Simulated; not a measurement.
Rn III, 84 electrons, occupied as [Hg] 6p4 (the NIST ground configuration). Method: Dirac Kohn-Sham, BLYP, spin-unpolarised, spherical densities, finite nucleus; open shells fill j = l - 1/2 first; Fermi nuclear charge, rms radius 5.6915 fm; computed with a radial shooting solver on a logarithmic mesh with Libxc functionals.

Unscreened Slater integrals over Kohn-Sham orbitals (cm^-1). Large and small components are both included.

\begin{tabular}{lr}
integral & value \\ \hline
F0(6p3/2,6p3/2) & 84574 \\
F2(6p3/2,6p3/2) & 46212 \\
F0(6p3/2,6p1/2) & 89070 \\
G2(6p3/2,6p1/2) & 46775 \\
F0(6p3/2,6s1/2) & 93843 \\
G1(6p3/2,6s1/2) & 55806 \\
F0(6p3/2,5d5/2) & 103890 \\
F2(6p3/2,5d5/2) & 32997 \\
G1(6p3/2,5d5/2) & 10730 \\
G3(6p3/2,5d5/2) & 9801.0 \\
F0(6p1/2,6p1/2) & 94713 \\
F0(6p1/2,6s1/2) & 100890 \\
G1(6p1/2,6s1/2) & 68301 \\
F0(6p1/2,5d5/2) & 114580 \\
G3(6p1/2,5d5/2) & 14853 \\
F0(6s1/2,6s1/2) & 108860 \\
F0(6s1/2,5d5/2) & 128200 \\
G2(6s1/2,5d5/2) & 25438 \\
F0(5d5/2,5d5/2) & 181420 \\
F2(5d5/2,5d5/2) & 95723 \\
F4(5d5/2,5d5/2) & 64569 \\
\end{tabular}

Time and hardware: the calculation behind this took 0.23 s of wall time on one thread (processor not recorded).
